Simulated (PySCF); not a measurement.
A GIAO shielding run with PySCF (density fitting, non-relativistic, gas phase) on `InChI=1S/C3H6BBr/c1-2-3-4-5/h2,4H,1,3H2`:

```
$ OMP_NUM_THREADS=1 python probes_run.py task.json out

{"job": {"kind": "nmr", "xc": "PBE0", "basis": "6-31G", "pop": true}, "charge": 0, "multiplicity": 1}
C      1.207916     0.278904     0.039022
C      0.086945    -0.392226     0.305511
C     -1.093080    -0.489075    -0.604363
B     -2.485652    -0.001112    -0.097278
Br    -2.844262     0.368212     1.739816
H      1.349109     0.812539    -0.906872
H      2.027849     0.323035     0.760176
H     -0.006456    -0.904744     1.270413
H     -0.894929    -0.022605    -1.585792
H     -1.302372    -1.554417    -0.854461
H     -3.422687     0.120200    -0.846650
```

Hardware: 1 thread of an Arm Neoverse V1, shared host. The job also computes population analyses, field gradients.

Task: How large is the calculation?

Result: 64 electrons, 75 basis functions and 702 auxiliary functions.

Task: How long does it take, and how much memory does it need?

Result: 7.5 s of wall time, with 11 SCF cycles and 5 response iterations; peak memory 0.56 GiB. Times on a shared host scatter by some tens of per cent.

Task: And these other runs on the same molecule and hardware: GIAO shielding at B97-2/pcSseg-2; GIAO shielding at BHandHLYP/pcSseg-2; GIAO shielding at CAM-B3LYP/pcSseg-2; GIAO shielding at LC-wPBE/pcSseg-2; GIAO shielding at PBE0/STO-3G; GIAO shielding at PBE0/pcSseg-2?

Result: B97-2/pcSseg-2: 291 functions, 50 s; BHandHLYP/pcSseg-2: 291 functions, 65 s; CAM-B3LYP/pcSseg-2: 291 functions, 84 s; LC-wPBE/pcSseg-2: 291 functions, 81 s; PBE0/STO-3G: 44 functions, 3.9 s; PBE0/pcSseg-2: 291 functions, 55 s.
